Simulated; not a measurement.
`CB[SiH2][SiH2]F` + H₂ → `CB[SiH3]` + `F[SiH3]` at 600 K and 1 bar (hydrogenolysis of the Si–Si bond).

Program: an electronic-structure code. Geometries: PBE0-D4/def2-TZVP. ΔE: electronic, gas phase. CCSD(T)/CBS adds triple-zeta CCSD(T) − MP2 to the extrapolated MP2 energy (def2 sets, frozen cores). This one scheme is used for every species. Each species was taken in one conformer, which may not be the lowest.

| species | CCSD(T)/CBS energy (Eh) | H − E (kJ/mol) | S (J/(mol·K)) |
| --- | --- | --- | --- |
| `CB[SiH2][SiH2]F` | -745.64685 | 302.5 | 518.5 |
| H₂ | -1.17544 | 43.9 | 150.8 |
| `CB[SiH3]` | -356.10570 | 243.9 | 396.6 |
| `F[SiH3]` | -390.72345 | 101.0 | 280.0 |

H − E and S are ideal-gas, rigid-rotor, harmonic terms from PBE0-D4/def2-TZVP, for one conformer and one mirror image of each species. For small species the MP2-based limit differs from directly extrapolated CCSD(T) by up to some mEh (0.8 for H₂); such offsets cancel only in part. 1 Eh = 2625.50 kJ/mol, R = 8.31446 J/(mol·K).

Q: By hand: ΔE, ΔH, ΔS and ΔG.

A: ΔE = (-356.10570) + (-390.72345) − (-745.64685) − (-1.17544) = -0.00686 Eh = -18.0 kJ/mol. Δ(H − E) = 243.9 + 101.0 − 302.5 − 43.9 = -1.5, so ΔH = -19.5 kJ/mol. ΔS = 396.6 + 280.0 − 518.5 − 150.8 = 7.3 J/(mol·K). ΔG = -19.5 − 600 × (7.3)/1000 = -23.9 kJ/mol.

Q: By hand: the equilibrium constant, and the temperature at which ΔG would vanish if ΔH and ΔS stayed fixed.

A: log₁₀ K = −ΔG/(RT ln 10) = 2.1. ΔH and −TΔS have one sign here, so there is no such temperature.

The number of gas molecules stays the same, so ΔS is small and ΔH decides. A doubt of 5 kJ/mol in ΔE shifts log₁₀ K by 0.4 here. Other conformers and mirror images would add mixing entropy, several J/(mol·K) or more a flexible species. Modes under 60 cm⁻¹, often nearly free rotors, make the harmonic entropy too high. These are equilibria of isolated gas molecules and say nothing of rates. Largest T1 diagnostic: 0.013 (customary marks: 0.02 for closed shells, 0.045 for open ones).

ΔS is within the doubt of such terms, so its sign, and with it that verdict, could turn.

Wall-clock times of runs on species here (2 to 13 atoms): PBE0-D4/def2-TZVP relaxation (4 runs), 0.15 to 54 s each; PBE0-D4/def2-TZVP vibrational analysis (4 runs), 0.15 s to 3.1 min each. They ran on 2 to 4 threads of Arm Neoverse V2 (where recorded). Some hosts were shared, so the times are rough. The program was a development build.
